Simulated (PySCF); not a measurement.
C4H7O2S, doublet, at a GFN2-xTB geometry; M062X/STO-3G run with PySCF.

A correct input:

Here is a job for PySCF.
```python
from pyscf import gto, scf, dft

mol = gto.M(
    atom='''
O     1.20582299    0.63703759    1.26442980
S     0.59731569    0.46377763   -0.02791048
O     1.21088856    1.14490167   -1.13828716
C    -1.12685342    0.81459164    0.03043694
C    -1.90007289   -0.42866224   -0.03021007
C    -0.94949266   -1.57801386    0.33886522
C     0.36671307   -1.31843240   -0.36146958
H    -1.52096062    1.79857927   -0.11345824
H    -2.76975271   -0.40009022    0.63480175
H    -2.29754025   -0.58865507   -1.04489655
H    -0.77775098   -1.56250060    1.41642599
H    -1.37833452   -2.54287852    0.06676269
H     0.31041096   -1.44378684   -1.43879776
H     1.20142010   -1.87352333    0.05085347
''',
    basis='sto-3g',
    spin=1,
    verbose=4,
)

mf = dft.UKS(mol)
mf.xc = 'm062x'
mf.kernel()
```

It converges to -696.48104 Eh.

Edit:
```diff
 ''',
-    basis='sto-3g',
+    basis='sto-g3',
     spin=1,
```

### Question
What happens when this is run?

### Answer
The basis name is misspelt as sto-g3. The program stops before any SCF cycle: `pyscf.lib.exceptions.BasisNotFoundError: sto-g3`.

Edit:
```diff
-mf = dft.UKS(mol)
+mf = dft.RKS(mol)
 mf.xc = 'm062x'
```

### Question
What happens when this is run?

### Answer
A restricted method was typed for an open shell. The run ends without an error, but with the result of another method (restricted open-shell): -696.47931 Eh against -696.48104 Eh for the correct input (1.09 kcal/mol). Signs: <S^2> 0.75 in place of 0.76.

Edit:
```diff
     spin=1,
+    charge=1,
 )
```

### Question
What does the program do after this edit?

### Answer
The charge was typed as 1. The program stops before any SCF cycle: `RuntimeError: Electron number 62 and spin 1 are not consistent`.
